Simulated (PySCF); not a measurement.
The bridging unit E of a fused [3,2-b] biheterole is swapped. Gas-phase values, no solvent. Strings in code marks are SMILES.

The numbers are results of PBE-D3(BJ)/def2-TZVP // PBE-D3(BJ)/def2-SVP run with PySCF, not measurements. Excitations are Tamm–Dancoff values on a coarser integration grid. The basis has no diffuse functions, so Rydberg states are missing or too high.

| species | S1 oscillator strength | S1 excitation (TDA) (eV) | LUMO (eV) |
|---|---|---|---|
| E = N(C) (`Cn1ccc2c1ccn2C`) | 0.000 | … | -0.31 |
| E = [AlH] (`[CH]1=C[C]2=[C](C=[CH][AlH]2)[AlH]1`) | 0.060 | 2.04 | -3.64 |
| E = S(=O) (`O=[S@@]1C=CC2=C1C=C[S@@]2=O`) | … | 2.59 | … |
| E = C(=S) (`c1cc2c(=S)ccc=2c1=S`) | 0.001 | 0.68 | -5.12 |
| E = C(F)(F) (`FC1(F)C=CC2=C1C=CC2(F)F`) | 0.130 | 2.97 | -3.71 |
| E = [Ge](C)(C) (`[CH3][Ge]1([CH3])[CH]=C[C]2=[C]1C=[CH][Ge]2([CH3])[CH3]`) | 0.211 | 3.39 | … |

**Question.** Some entries are withheld; supply them.

**Answer.** 
- E = N(C) (`Cn1ccc2c1ccn2C`), S1 excitation (TDA) (eV): 4.80
- E = S(=O) (`O=[S@@]1C=CC2=C1C=C[S@@]2=O`), S1 oscillator strength: 0.000
- E = S(=O) (`O=[S@@]1C=CC2=C1C=C[S@@]2=O`), LUMO (eV): -3.76
- E = [Ge](C)(C) (`[CH3][Ge]1([CH3])[CH]=C[C]2=[C]1C=[CH][Ge]2([CH3])[CH3]`), LUMO (eV): -2.56
